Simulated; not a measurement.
Frontier orbitals of C₅H₁₄ClNO₂Zr, SMILES `CC[N](CC)[Zr]([OH])([Cl])[O]C`.

```
atom   x (Å)   y (Å)   z (Å)
  C1  -1.495  -1.444   2.166
  C2  -0.586  -0.243   2.015
  N3   0.147  -0.249   0.772
  C4   1.182   0.766   0.681
  C5   0.666   2.193   0.575
 Zr6   0.184  -1.338  -0.928
  O7  -1.316  -2.540  -1.003
 Cl8   2.255  -2.546  -0.941
  O9   0.215  -0.123  -2.408
 C10   0.388   0.907  -3.322
 H11  -2.020  -1.402   3.122
 H12  -0.925  -2.376   2.133
 H13  -2.241  -1.481   1.369
 H14  -1.186   0.674   2.108
 H15   0.132  -0.223   2.850
 H16   1.865   0.673   1.538
 H17   1.812   0.560  -0.201
 H18   0.113   2.485   1.470
 H19   1.496   2.893   0.454
 H20  -0.002   2.295  -0.284
 H21  -1.988  -3.060  -1.435
 H22   0.789   1.803  -2.833
 H23  -0.568   1.170  -3.788
 H24   1.084   0.605  -4.110
```

Charge 0, multiplicity 1. Correlated methods include outer-core shells of Zr, which these sets cover unevenly. Zr: def2 effective core potential. Geometry: relaxed with PBE0-D4/def2-TZVP. It is one conformer, not always the lowest. Basis def2-TZVPP.

Orbital energies of one run (eV). Highest occupied ones, from the top: -8.71, -10.50, -10.56, -10.85, -11.14, -11.47, -11.69, -11.93, -12.11, -12.33, -12.41, -12.80, -13.34, -13.43. Empty: 0.88, 1.50, 1.56, 1.68, 1.96, 2.24.

Q: Which functional gave them?
A. LC-ωPBE
B. r2SCANh
C. CAM-B3LYP
D. ωB97M-V

A: D. HOMO energies: ωB97M-V -8.71, LC-ωPBE -9.09, r2SCANh -5.92, CAM-B3LYP -7.80 eV.

LC-ωPBE has ω = 0.4 bohr⁻¹.

Wall times of runs on this molecule (24 atoms): PBE0-D4/def2-TZVPP single point, 8.5 s; B97M-V/def2-TZVPP single point, 11 s; wB97M-V/def2-TZVPP single point, 15 s; LC-wPBE/def2-TZVPP single point, 18 s; PBE0-D4/def2-TZVP relaxation, 6.3 min. They ran on one NVIDIA H100 GPU, with 4 threads (processor not recorded). Some GPUs were shared, and the program was a development build.
